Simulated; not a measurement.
The numbers below are computed, except where a source is named.
La4+, configuration [Kr] 4d10 5s2 5p5. Code: a radial shooting solver on a logarithmic mesh with Libxc functionals. Model: scalar-relativistic Kohn-Sham, LDA (Slater exchange, Perdew-Wang correlation), spin-polarised, spherical densities, finite nucleus; open shells are filled with parallel spins first (spin-orbit coupling, left out, can overturn this in heavy ions); Fermi nuclear charge, rms radius 4.855 fm.

Unscreened Slater integrals over Kohn-Sham orbitals (hartree). They are taken over the spin-up orbitals. Empty in this configuration: 4f.

\begin{tabular}{lr}
integral & value \\ \hline
F0(5p,5p) & 0.52755 \\
F2(5p,5p) & 0.28692 \\
F0(5p,5s) & 0.55703 \\
G1(5p,5s) & 0.37674 \\
F0(5p,4d) & 0.65280 \\
F2(5p,4d) & 0.19603 \\
G1(5p,4d) & 0.057711 \\
G3(5p,4d) & 0.056243 \\
F0(5p,4f) & 0.61418 \\
F2(5p,4f) & 0.23747 \\
G2(5p,4f) & 0.13703 \\
G4(5p,4f) & 0.10506 \\
F0(5s,5s) & 0.59411 \\
F0(5s,4d) & 0.72149 \\
G2(5s,4d) & 0.083921 \\
F0(5s,4f) & 0.67091 \\
G3(5s,4f) & 0.15003 \\
F0(4d,4d) & 1.1751 \\
F2(4d,4d) & 0.59789 \\
F4(4d,4d) & 0.39960 \\
F0(4d,4f) & 0.98980 \\
F2(4d,4f) & 0.46733 \\
F4(4d,4f) & 0.29636 \\
G1(4d,4f) & 0.55361 \\
G3(4d,4f) & 0.34377 \\
G5(4d,4f) & 0.24201 \\
F0(4f,4f) & 0.86465 \\
F2(4f,4f) & 0.40755 \\
F4(4f,4f) & 0.25486 \\
F6(4f,4f) & 0.18309 \\
\end{tabular}

Derived for the open shells (J is the average intra-shell exchange parameter used in DFT+U). 5p: J = F2/5 = 0.05738 hartree.

Time and hardware: the calculation behind this took 0.32 s of wall time on one thread (processor not recorded).
